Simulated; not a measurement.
Ba V, 52 electrons, occupied as [Kr] 4d10 5s1 5p4 6s1 (not the ground configuration). All-electron calculation, Dirac Kohn-Sham, PBE, spin-unpolarised, spherical densities, finite nucleus; open shells are shared between the two j in proportion to 2j + 1; Fermi nuclear charge, rms radius 4.8378 fm. Program: a radial shooting solver on a logarithmic mesh with Libxc functionals.

Normalised radial functions P(r) = r R(r) (large component), r in bohr:

r	4p3/2	4d5/2	5p1/2
0.0008933	0.0008	0.0000	0.0016
0.001387	0.0020	0.0000	0.0027
0.002171	0.0047	0.0000	0.0047
0.003371	0.0107	0.0001	0.0087
0.005276	0.0243	0.0004	0.0166
0.008192	0.0529	0.0013	0.0315
0.01272	0.1100	0.0046	0.0591
0.01991	0.2147	0.0152	0.1061
0.03091	0.3664	0.0463	0.1689
0.048	0.5065	0.1273	0.2172
0.07512	0.4464	0.3038	0.1682
0.1166	-0.0290	0.5600	-0.0529
0.1826	-0.6876	0.6876	-0.3056
0.2835	-0.5299	0.2713	-0.1524
0.4402	0.6980	-0.6752	0.3767
0.6889	1.3619	-1.2418	0.3209
1.07	0.7101	-0.8353	-0.5264
1.661	0.1228	-0.2407	-0.8965
2.6	0.0047	-0.0220	-0.4133
4.036	0.0000	-0.0004	-0.0550
6.318	0.0000	0.0000	-0.0012
9.81	0.0000	0.0000	0.0000

4p3/2: eigenvalue -222.66 eV, 2 radial nodes at r = 0.114, 0.351 bohr, <r> = 0.722 bohr, 90 % of the charge inside 1.05 bohr. 4d5/2: eigenvalue -134.74 eV, 1 radial node at r = 0.326 bohr, <r> = 0.799 bohr, 90 % of the charge inside 1.20 bohr. 5p1/2: eigenvalue -60.089 eV, 3 radial nodes at r = 0.107, 0.324, 0.829 bohr, <r> = 1.70 bohr, 90 % of the charge inside 2.43 bohr.

Run time: the run behind this took 0.19 s (wall time) on one thread (processor not recorded).
